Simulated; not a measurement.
Computed with an electronic-structure code on PBE0-D4/def2-TZVP structures; ΔE is electronic, products minus reactants. CBS: MP2 limit from def2 TZ/QZ plus the TZ coupled-cluster correction, frozen cores. Functionals use def2-TZVPP. B3LYP here is the variant with VWN-RPA as its local correlation; programs differ in this. HSE06 is defined as in plane-wave codes. def2 core potentials past Kr. For Zr outer-core shells are correlated without core-valence functions, which leaves a few kJ/mol of doubt a bond. Each species was taken in one conformer, which may not be the lowest.

Reaction (redistribution): `[F][Zr]([F])([Cl])[Cl]` + `C[Si](C)(C)[Al]([F])[Cl]` → `[F][Zr]([Cl])([Cl])[Cl]` + `C[Si](C)(C)[Al]([F])[F]`

**Question.** Is it downhill or uphill in electronic energy at CCSD(T)/CBS, and by how much? (An estimate is asked.)

**Answer.** The calculation gave: Downhill: ΔE = -7.4 kJ/mol.

**Question.** What do these levels give: revPBE-D4, BLYP-D4, r2SCAN0-D4, PBE-QIDH, revPBE, B3LYP, HSE06, CAM-B3LYP, MP2/def2-TZVPP, CCSD/def2-TZVPP, MP2/def2-QZVPP, CCSD/CBS(def2)? (Best estimate.)

**Answer.** The calculation gave: revPBE-D4 4.2, BLYP-D4 -2.1, r2SCAN0-D4 -1.8, PBE-QIDH -3.8, revPBE 4.3, B3LYP -3.0, HSE06 0.6, CAM-B3LYP -0.2, MP2/def2-TZVPP -10.0, CCSD/def2-TZVPP -5.5, MP2/def2-QZVPP -11.2, CCSD/CBS(def2) -6.6 kJ/mol.

Largest T1 diagnostic among the species: 0.017.

At CCSD(T), def2-SVP lies +10.1 kJ/mol from the extrapolated value and def2-TZVPP +1.1 kJ/mol. Leaving LDA and LC-ωPBE aside and taking each functional with its dispersion term where it has one, the values, not all of them listed here, spread over 10.1 kJ/mol, from BHLYP-D4 to ωB97X-V. LDA lies −3.4 kJ/mol from PBE without D4.

Wall times of runs on species here (5 to 16 atoms): revPBE-D4/def2-TZVPP single point (4 runs), 1.9 to 2.5 s each on 2 to 4 threads, plus one NVIDIA H100 GPU for 2 of the runs; PBE0-D4/def2-TZVP vibrational analysis (4 runs), 24 s to 2.3 min each on 2 to 4 threads, plus one NVIDIA H100 GPU for 2 of the runs. They ran on AMD EPYC 7R13 or Arm Neoverse V1 (where recorded). Some hosts and some GPUs were shared, and the program was a development build.
